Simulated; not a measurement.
Reactions of C$_{3}$H$_{6}$Cl$_{2}$, SMILES `ClCCCCl`.

Isolated molecules relaxed with PBE0-D4/def2-TZVP; ΔE leaves out vibrations. CCSD(T)/CBS adds triple-zeta CCSD(T) − MP2 to the extrapolated MP2 energy (def2 sets, frozen cores). This one scheme is used for every species. DFT in def2-TZVPP. One conformer a species, not always the lowest.

```
                                     reaction  CCSD(T)/CBS(def2) (eV)
        `ClCCCCl` + `CBO` → `OBCCCl` + `CCCl`                    0.05
`ClCCCCl` + `[SiH3]P` → `P[SiH2]CCl` + `CCCl`                       ?
      `ClCCCCl` + propane → `CCCCCCl` + `CCl`                    0.04
             `ClCCCCl` + H₂O → `OCCCCl` + HCl                    0.31
  `ClCCCCl` + silanol → `[SiH3]OCCCl` + `CCl`                    0.55
         `ClCCCCl` + `CCl` → `ClCCCCCl` + HCl                   -0.33
        `ClCCCCl` + `C#N` → `N#CCCl` + `CCCl`                       ?
```

Problem. Fill in the missing values. (An estimate is asked.)

Solution. Computed: `ClCCCCl` + `[SiH3]P` → `P[SiH2]CCl` + `CCCl`: -0.29 eV; `ClCCCCl` + `C#N` → `N#CCCl` + `CCCl`: 0.00 eV.

Largest T1 diagnostic: 0.014, for `C#N`.

Wall times of runs on species here: PBE0-D4/def2-TZVP vibrational analysis (13 runs), 0.8 s to 3.4 min each. They ran on 2 to 4 threads of various AMD EPYC, Arm Neoverse and Intel Xeon processors (where recorded), plus one NVIDIA H100 GPU for one of the runs. Some shared hosts and GPUs; development build.
